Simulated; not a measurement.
The thulium ion Tm+, configuration [Xe] 4f13 6s0.75 5f0.25 (fractional occupations, a model configuration).

Calculated with a radial shooting solver on a logarithmic mesh with Libxc functionals: scalar-relativistic Kohn-Sham, BLYP, spin-polarised, spherical densities, point nucleus; open shells are filled with parallel spins first (spin-orbit coupling, left out, can overturn this in heavy ions).

Energy parts (hartree):
part                       energy
total                 -13568.0453
kinetic                14750.2252
electron-nucleus      -33330.4137
Hartree                 5297.9726
exchange-correlation    -285.8293

Orbitals (lengths in bohr, moments of r in powers of bohr; <r^-3> diverges for s and p1/2; r(max) is where P^2 peaks):
orbital,occ.,eigenvalue (hartree),<1/r>,r(max),<r^-3>,<r^4>
1s up,1,-2179.463,79.11,0.01261,-,8.072e-07
1s down,1,-2179.463,79.11,0.01261,-,8.072e-07
2s up,1,-367.9445,18.43,0.07188,-,0.0001248
2s down,1,-367.9439,18.43,0.07188,-,0.0001248
2p up,3,-324.8910,16.97,0.05854,15140,0.00009537
2p down,3,-324.8905,16.97,0.05854,15140,0.00009537
3s up,1,-82.91041,6.801,0.2032,-,0.004692
3s down,1,-82.89428,6.802,0.2032,-,0.004690
3p up,3,-69.87697,6.342,0.2002,3281,0.004971
3p down,3,-69.86085,6.343,0.2002,3282,0.004968
3d up,5,-53.79084,6.009,0.1632,433.3,0.003888
3d down,5,-53.77847,6.010,0.1632,433.4,0.003884
4s up,1,-16.56613,2.874,0.4642,-,0.1140
4s down,1,-16.53229,2.873,0.4642,-,0.1140
4p up,3,-12.28403,2.625,0.4856,742.8,0.1514
4p down,3,-12.25079,2.625,0.4856,742.5,0.1515
4d up,5,-6.60123,2.319,0.5010,82.44,0.2360
4d down,5,-6.56865,2.318,0.5010,82.37,0.2364
5s up,1,-2.25477,1.079,1.090,-,4.368
5s down,1,-2.23811,1.077,1.091,-,4.393
5p up,3,-1.27902,0.8879,1.252,90.38,9.748
5p down,3,-1.26557,0.8862,1.255,89.86,9.762
4f up,7,-0.40928,1.692,0.4954,11.46,2.940
4f down,6,-0.38047,1.684,0.4959,11.38,3.124
6s up,0.75,-0.37750,0.3599,3.054,-,280.3
6s down,0,-0.36080,0.3595,3.052,-,285.4
5f up,0.25,-0.06263,0.1026,10.23,0.01043,29400

The highest occupied level is 5f up at -1.704 eV. The configuration is held as typed, so some empty levels lie below it. Summed over all electrons, <r^2> = 82.59 bohr^2, which gives a Langevin (diamagnetic) susceptibility term of -65.4 x 10^-6 cm^3/mol. Spin moment in Bohr magnetons: 2.

The calculation behind this needed 0.41 s of wall time on one thread (processor not recorded).
